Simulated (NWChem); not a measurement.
Isomers of C5H4O, each optimised at PBE0/def2-SVP with NWChem, gas phase unless a solvent is named. Flexible species stand in one conformer each, which need not be the lowest.  Relative energies count from the lowest isomer at each level and are electronic, without zero-point energy, on those geometries.

A: C1=C(CO1)C#C
B: C#CC1OCC=1
C: C#C[C@@H]1C=CO1
D: O=C1C=CC=C1

Task: Which isomer is lowest, and do the levels agree? Levels: PBE0/def2-SVP; PBE/def2-TZVP; B3LYP/def2-TZVP; r2SCAN/def2-TZVP; Hartree-Fock/def2-TZVP; BLYP/def2-TZVP; M06-2X/def2-TZVP.

Result: All put D lowest.
```json
[
 {"quantity": "relative energy, PBE0/def2-SVP (kcal/mol)", "A": "55.7", "B": "58.8", "C": "64.6", "D": "0.0"},
 {"quantity": "relative energy, PBE/def2-TZVP (kcal/mol)", "A": "51.4", "B": "54.1", "C": "60.4", "D": "0.0"},
 {"quantity": "relative energy, B3LYP/def2-TZVP (kcal/mol)", "A": "53.1", "B": "55.4", "C": "61.2", "D": "0.0"},
 {"quantity": "relative energy, r2SCAN/def2-TZVP (kcal/mol)", "A": "53.8", "B": "56.3", "C": "63.0", "D": "0.0"},
 {"quantity": "relative energy, Hartree-Fock/def2-TZVP (kcal/mol)", "A": "59.3", "B": "61.5", "C": "65.0", "D": "0.0"},
 {"quantity": "relative energy, BLYP/def2-TZVP (kcal/mol)", "A": "50.6", "B": "53.0", "C": "59.5", "D": "0.0"},
 {"quantity": "relative energy, M06-2X/def2-TZVP (kcal/mol)", "A": "51.2", "B": "53.4", "C": "57.7", "D": "0.0"}
]
```
